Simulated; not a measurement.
Reactions of `CC[SiH](Cl)OC`.

Calculated with an electronic-structure code (gas phase, PBE0-D4/def2-TZVP geometries, no zero-point term in ΔE). CCSD(T)/CBS adds triple-zeta CCSD(T) − MP2 to the extrapolated MP2 energy (def2 sets, frozen cores). This one scheme is used for every species. Functionals use def2-TZVPP. B3LYP here is the variant with VWN-RPA as its local correlation; programs differ in this. Elements past krypton have def2 core potentials. For I outer-core shells are correlated without core-valence functions, which leaves a few kJ/mol of doubt a bond. Each species was taken in one conformer, which may not be the lowest.

```tsv
reaction	PBE-D4 (kJ/mol)	HF/CBS(def2) (kJ/mol)	B3LYP-D4 (kJ/mol)
`CC[SiH](Cl)OC` + HCl → `CC[SiH](Cl)Cl` + CH₃OH	0	12	10
`CC[SiH](Cl)OC` → `CC` + `CO[Si]Cl`	121	128	121
`CC[SiH](Cl)OC` + CH₃SH → `CO[SiH](Cl)SC` + `CC`	-62	-56	-61
`CC[SiH](Cl)OC` + `[OH][Al]([O][SiH3])[O][SiH3]` → `CC[SiH](Cl)O[SiH3]` + `C[O][Al]([OH])[O][SiH3]`	10	13	9
`CC[SiH](Cl)OC` + `[SiH3]SS` → `CCSS[SiH3]` + `CO[SiH2]Cl`	31	37	33
`CC[SiH](Cl)OC` + H₂O → `CO[SiH](O)Cl` + `CC`	-101	-134	-112
`CC[SiH](Cl)OC` → `CC(C)O[SiH2]Cl`	19	13	18
`CC[SiH](Cl)OC` + H₂ → `CO[SiH](C)Cl` + CH₄	-74	-95	-78
`CC[SiH](Cl)OC` → `CC[Si]Cl` + CH₃OH	286	310	297
`CC[SiH](Cl)OC` + HI → `CO[SiH](Cl)I` + `CC`	-78	-82	-77
```

(1) Give the CCSD(T)/CBS values in the same order. (Best estimate.)

Largest T1 diagnostic: 0.014, for `CO[Si]Cl`.

Answers

(1) The program gave: 8, 137, -60, 12, 33, -107, 15, -75, 305, -80 kJ/mol.

Wall-clock times of runs on species here (2 to 15 atoms): PBE-D4/def2-TZVPP single point (23 runs), 0.1 to 16 s each on 2 to 8 threads, plus one NVIDIA H100 GPU for 5 of the runs; PBE0-D4/def2-TZVP vibrational analysis (18 runs), 0.15 s to 9.5 min each on 2 to 8 threads, plus one NVIDIA H100 GPU for 2 of the runs. They ran on various AMD EPYC, Arm Neoverse and Intel Xeon processors (where recorded). Some hosts and some GPUs were shared with other jobs. The program was a development build.
